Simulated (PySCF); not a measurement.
C3H8BNO. Atoms are numbered in the order given.

```xyz
14

C     -2.1517     0.4353     0.1487
C     -0.9658    -0.4902    -0.0108
C      0.0902    -0.5058     1.1249
B      0.9898     0.0266    -0.0760
N      2.3187     0.4023    -0.2936
O     -0.0277     0.0131    -1.0151
H     -1.8193     1.4388     0.4603
H     -2.6973     0.5346    -0.8028
H     -2.8449     0.0441     0.9109
H     -1.3002    -1.4993    -0.3100
H      0.3175    -1.4992     1.5382
H     -0.1241     0.1906     1.9497
H      2.6533     0.7089    -1.1995
H      3.0211     0.3920     0.4329
```

Geometry: B3LYP-D3(BJ)/def2-SVP. The structure was generated by enumeration; whether it is a known compound was not checked. Other conformers were not sampled.

The numbers are results of CAM-B3LYP/def2-TZVP in PySCF, not measurements.

Atomic charges (e):

| atom | IAO | Löwdin | Mulliken | meta-Löwdin |
|---|---|---|---|---|
| C1 | -0.41 | -0.29 | -0.36 | -0.33 |
| C2 | 0.14 | -0.25 | 0.15 | 0.17 |
| C3 | … | -0.17 | -0.37 | -0.38 |
| B4 | … | -0.84 | 0.28 | 0.33 |
| N5 | … | 0.04 | -0.47 | -0.49 |
| O6 | … | 0.33 | -0.35 | -0.45 |
| H7 | 0.14 | 0.13 | 0.11 | 0.11 |
| H8 | 0.14 | 0.13 | 0.12 | 0.12 |
| H9 | 0.14 | 0.13 | 0.11 | 0.11 |
| H10 | … | 0.14 | 0.08 | 0.10 |
| H11 | 0.15 | 0.15 | 0.11 | 0.12 |
| H12 | 0.14 | 0.15 | 0.11 | 0.11 |
| H13 | 0.28 | 0.18 | 0.23 | 0.24 |
| H14 | 0.28 | 0.18 | 0.23 | 0.24 |

**Question.** What belongs in the gaps? (The exact figures need the calculation; the answer reports its results.)

**Answer.** 
- C3, IAO: -0.46
- B4, IAO: 0.43
- N5, IAO: -0.60
- O6, IAO: -0.48
- H10, IAO: 0.13

Computed Mayer and Wiberg (Löwdin basis) orders of the bonds:
```tsv
bond	Mayer	Wiberg
C1–C2	0.95	1.27
C2–C3	0.93	1.10
C3–B4	1.01	1.15
B4–N5	1.34	1.83
C2–O6	0.91	1.23
B4–O6	1.24	1.75
C1–H7	0.97	0.89
C1–H8	0.98	0.90
C1–H9	0.97	0.90
C2–H10	0.97	0.83
C3–H11	0.96	0.84
C3–H12	0.96	0.84
N5–H13	0.91	0.89
N5–H14	0.92	0.90
```
